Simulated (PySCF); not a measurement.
A mixed set of molecules. Method: PySCF 2.14.0, density-fitted response routines, TDDFT CAM-B3LYP/def2-SVPD, vertical, gas phase, core orbitals frozen in the response. Geometries: GFN2-xTB; one conformer of each isolated species. Triplets are in the Tamm–Dancoff approximation. Ions are computed without counter-ions or solvent.

Question: Rank by computed S1–T1 gap, highest first.
A. `C=PC1=CCCC1`
B. `C[P+]1(C(=C1)CC)C`
C. `CCC[NH2+]C`
D. `CC#CPC1CC1`
E. `O=C(Cl)/C=C(/F)Cl`
F. `CC1SCCCS1`
G. `CC1=C[P@H+](C)CC1`
H. `CC#CP=C(C)C`

Answer: G (2.30 eV), H (2.07 eV), A (1.91 eV), B (1.53 eV), E (0.99 eV), D (0.63 eV), F (0.45 eV), C (0.13 eV).

| SMILES | S1−T1 (eV) | S1 (eV) | T1 (eV) | S1 mainly | T1 mainly | f(S1) |
| --- | --- | --- | --- | --- | --- | --- |
| CC1=C[P@H+](C)CC1 | 2.30 | 6.64 | 4.34 | H→L (95%) | H→L (90%) | 0.345 |
| CC#CP=C(C)C | 2.07 | 4.52 | 2.45 | H-1→L (96%) | H→L (93%) | 0.004 |
| C=PC1=CCCC1 | 1.91 | 4.55 | 2.65 | H-1→L (98%) | H→L (86%) | 0.009 |
| CCC1=C[P+]1(C)C | 1.53 | 6.31 | 4.78 | H-1→L (96%) | H→L (88%) | 0.005 |
| O=C(Cl)/C=C(/F)Cl | 0.99 | 4.47 | 3.48 | H-1→L (92%) | H→L (91%) | 0.000 |
| CC#CPC1CC1 | 0.63 | 5.54 | 4.91 | H→L (44%) | H→L (39%) | 0.019 |
| CC1SCCCS1 | 0.45 | 5.17 | 4.72 | H→L (39%) | H→L (34%) | 0.009 |
| CCC[NH2+]C | 0.13 | 8.80 | 8.67 | H→L (88%) | H→L (82%) | 0.005 |

H and L stand for HOMO and LUMO. For `CC#CP=C(C)C`, `C=PC1=CCCC1`, `CCC1=C[P+]1(C)C` and `O=C(Cl)/C=C(/F)Cl` the leading configurations of S1 and T1 differ. Singlets come from full response and triplets from the Tamm–Dancoff approximation.

Run times: 8 timed runs behind this (TDDFT CAM-B3LYP/def2-SVPD; inputs of 8 to 19 atoms) needed 27 s to 2.6 min of wall time each (median 57 s), on one thread of Arm Neoverse N1 or Arm Neoverse V1 (where recorded). Some hosts were shared with other jobs.
